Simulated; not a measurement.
Values are calculated unless marked as measured or tabulated.
The hassium ion Hs4+, 104 electrons, occupied as [Rn] 5f14 6d4.

Code: a radial shooting solver on a logarithmic mesh with Libxc functionals. Model: Dirac Kohn-Sham, LDA (Slater exchange, Perdew-Wang correlation), spin-unpolarised, spherical densities, point nucleus; open shells fill j = l - 1/2 first.

Energy parts (eV):
part                       energy
total                 -1168471.08
kinetic                1631232.29
electron-nucleus      -3199624.48
Hartree                 417122.43
exchange-correlation    -17201.32

Orbitals (lengths in bohr, moments of r in powers of bohr; r(max) is where P^2 peaks):
| orbital | occ. | eigenvalue (eV) | <r^2> | <1/r> | r(max) | <r^4> | small-component weight |
|---|---|---|---|---|---|---|---|
| 1s1/2 | 2 | -174411.9 | 0.0001583 | 173.7 | 0.005749 | 7.732e-08 | 1.90e-01 |
| 2s1/2 | 2 | -34849.78 | 0.002269 | 45.80 | 0.03697 | 9.540e-06 | 4.63e-02 |
| 2p1/2 | 2 | -33731.34 | 0.001495 | 45.48 | 0.02478 | 5.145e-06 | 4.64e-02 |
| 2p3/2 | 4 | -24873.98 | 0.002648 | 27.51 | 0.03613 | 0.00001387 | 3.59e-02 |
| 3s1/2 | 2 | -9259.777 | 0.01494 | 16.12 | 0.1060 | 0.0003429 | 1.62e-02 |
| 3p1/2 | 2 | -8761.185 | 0.01318 | 15.94 | 0.09705 | 0.0002821 | 1.61e-02 |
| 3p3/2 | 4 | -6636.544 | 0.01918 | 11.15 | 0.1192 | 0.0005768 | 1.30e-02 |
| 3d3/2 | 4 | -5917.671 | 0.01409 | 11.06 | 0.09031 | 0.0003498 | 1.29e-02 |
| 3d5/2 | 6 | -5539.671 | 0.01562 | 10.30 | 0.09581 | 0.0004212 | 1.22e-02 |
| 4s1/2 | 2 | -2612.612 | 0.06748 | 6.857 | 0.2349 | 0.006517 | 6.23e-03 |
| 4p1/2 | 2 | -2380.134 | 0.06605 | 6.717 | 0.2298 | 0.006391 | 6.12e-03 |
| 4p3/2 | 4 | -1783.633 | 0.09070 | 5.081 | 0.2708 | 0.01189 | 4.90e-03 |
| 4d3/2 | 4 | -1438.347 | 0.08669 | 4.915 | 0.2568 | 0.01143 | 4.68e-03 |
| 4d5/2 | 6 | -1338.835 | 0.09381 | 4.644 | 0.2675 | 0.01332 | 4.43e-03 |
| 4f5/2 | 6 | -884.2001 | 0.08157 | 4.426 | 0.2198 | 0.01130 | 4.08e-03 |
| 4f7/2 | 8 | -855.3815 | 0.08473 | 4.325 | 0.2243 | 0.01214 | 3.97e-03 |
| 5s1/2 | 2 | -679.7334 | 0.2650 | 3.150 | 0.4705 | 0.09772 | 2.31e-03 |
| 5p1/2 | 2 | -579.8006 | 0.2782 | 3.026 | 0.4772 | 0.1094 | 2.19e-03 |
| 5p3/2 | 4 | -413.5238 | 0.3810 | 2.389 | 0.5558 | 0.2053 | 1.70e-03 |
| 5d3/2 | 4 | -272.8758 | 0.4396 | 2.180 | 0.5785 | 0.2855 | 1.46e-03 |
| 5d5/2 | 6 | -249.0211 | 0.4780 | 2.067 | 0.6015 | 0.3382 | 1.36e-03 |
| 6s1/2 | 2 | -146.8911 | 1.165 | 1.358 | 0.9524 | 1.916 | 6.32e-04 |
| 6p1/2 | 2 | -113.5184 | 1.370 | 1.237 | 1.011 | 2.707 | 5.37e-04 |
| 5f5/2 | 6 | -86.7945 | 0.7358 | 1.651 | 0.6647 | 0.9477 | 9.15e-04 |
| 5f7/2 | 8 | -82.2821 | 0.7748 | 1.607 | 0.6785 | 1.057 | 8.75e-04 |
| 6p3/2 | 4 | -82.2073 | 2.011 | 0.9721 | 1.213 | 5.857 | 3.68e-04 |
| 6d3/2 | 4 | -45.5224 | 3.348 | 0.7407 | 1.484 | 17.17 | 2.15e-04 |
| 6d5/2 | 0 | -42.8941 | 3.693 | 0.7003 | 1.562 | 20.80 | 1.94e-04 |
| 7s1/2 | 0 | -42.6771 | 5.843 | 0.5615 | 2.129 | 47.41 | 1.34e-04 |
| 7p1/2 | 0 | -34.1874 | 7.422 | 0.4955 | 2.388 | 77.01 | 1.07e-04 |
| 7p3/2 | 0 | -28.5659 | 10.05 | 0.4218 | 2.822 | 139.9 | 8.50e-05 |
| 7d3/2 | 0 | -18.8544 | 17.20 | 0.3286 | 3.714 | 414.9 | 5.68e-05 |
| 7d5/2 | 0 | -18.2432 | 18.36 | 0.3184 | 3.853 | 471.6 | 5.41e-05 |
| 6f5/2 | 0 | -17.8658 | 12.17 | 0.3699 | 2.841 | 227.9 | 5.42e-05 |
| 6f7/2 | 0 | -17.7044 | 12.48 | 0.3653 | 2.884 | 238.6 | 5.36e-05 |

The highest occupied level is 6d3/2 at -45.522 eV. The density falls to 0.001 e/bohr^3 at r = 3.37 bohr.

Timing: the calculation behind this took 0.24 s of wall time on one thread (processor not recorded).
